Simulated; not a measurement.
Gas-phase electronic energies from the program, PBE0-D4/def2-TZVP geometries. CBS: MP2 limit from def2 TZ/QZ plus the TZ coupled-cluster correction, frozen cores. This one scheme is used for every species. DFT in def2-TZVPP. B3LYP here is the variant with VWN-RPA as its local correlation; programs differ in this. def2 core potentials past Kr. For I outer-core shells are correlated without core-valence functions, which leaves a few kJ/mol of doubt a bond. One conformer a species, not always the lowest. Close contacts that the SMILES don't draw, and that count in the energies: Al···I 2.94 Å in `C=C(I)[CH2][AlH2]`.

`C=C(I)[CH2][AlH2]` + `N=CO` → `N=C[O][AlH2]` + `C=C(C)I`  (ligand exchange at the Al–C bond)

`C=C(I)[CH2][AlH2]`:

Cartesian coordinates in Å:
```
C -0.139 -0.123 2.000
C 0.292 0.129 0.776
I 0.586 2.179 0.203
C 0.474 -0.722 -0.409
Al -0.472 0.339 -1.826
H -0.327 0.642 2.739
H -0.317 -1.158 2.281
H 1.527 -0.750 -0.708
H 0.130 -1.740 -0.210
H 0.284 0.652 -3.186
H -2.036 0.552 -1.658
```

`N=CO`:

```xyz
6

N    -0.076   -0.051   -1.033
C    -0.084   -0.206    0.216
O     0.387    0.724    1.050
H    -0.471   -0.856   -1.507
H    -0.454   -1.069    0.775
H     0.698    1.458    0.500
```

`N=C[O][AlH2]`:

Z-matrix (Å, degrees):
```
C
O 1 1.340
N 1 1.258 2 128.6
H 1 1.091 2 112.1 3 178.7
Al 2 1.708 1 137.3 3 39.8
H 3 1.021 1 111.9 2 -0.8
H 5 1.578 2 118.5 1 5.2
H 5 1.572 2 114.8 1 -175.4
```

`C=C(C)I`:

Cartesian coordinates in Å:
```
C -0.556 0.668 -1.108
C 0.241 -0.076 -0.359
C 0.083 -0.337 1.097
I 1.907 -1.012 -1.235
H -0.394 0.824 -2.166
H -1.416 1.150 -0.652
H -0.022 -1.406 1.294
H 0.958 0.008 1.653
H -0.802 0.180 1.476
```

| level | ΔE (kJ/mol) |
| --- | --- |
| B3LYP | -120.9 |
| MP2/def2-TZVPP | -107.7 |
| CCSD(T)/def2-TZVPP | -111.4 |
| SCS-MP2/def2-QZVPP | -115.7 |

What does CCSD(T)/CBS give? (An estimate is asked.)

The program gave: -108.0 kJ/mol. The listed levels differ from it by -12.9, 0.3, -3.4, -7.7 kJ/mol.

Largest T1 diagnostic among the species: 0.015.

In def2-TZVPP, CCSD(T) changes the Hartree–Fock value by +33.5 kJ/mol (the triples alone add +6.4 kJ/mol) and MP2 changes it by +37.2 kJ/mol. The D4 term adds +7.1 kJ/mol with B3LYP and +3.8 kJ/mol with PBE0; it sums over pairs of atoms, weighted by their polarisabilities, and B3LYP, whose exchange is more repulsive, gets the larger term. From PBE to PBE0 (25 % exact exchange), in def2-TZVPP and without D4, ΔE moves by −5.1 kJ/mol.

CCSD(T)/CBS has its own doubt, a few kJ/mol and more with outer-core shells, so smaller differences from it don't rank the levels.

Wall-clock times of runs on species here (6 to 11 atoms): PBE0-D4/def2-TZVPP single point (4 runs), 0.85 to 4.1 s each on 2 to 4 threads; MP2/def2-QZVPP single point (3 runs), 16 to 30 s each on 2 to 4 threads; PBE0-D4/def2-TZVP relaxation (4 runs), 8 s to 1.9 min each on 2 to 4 threads; CCSD(T)/def2-TZVPP single point (4 runs), 8 s to 5.1 min each on 2 to 4 threads; PBE0-D4/def2-TZVP vibrational analysis (3 runs), 23 s to 4 min each on 2 to 4 threads; CCSD(T)/def2-QZVPP single point, 9.2 min on 2 threads. They ran on Arm Neoverse V1 or Arm Neoverse V2 (where recorded). Some hosts were shared, and the program was a development build.
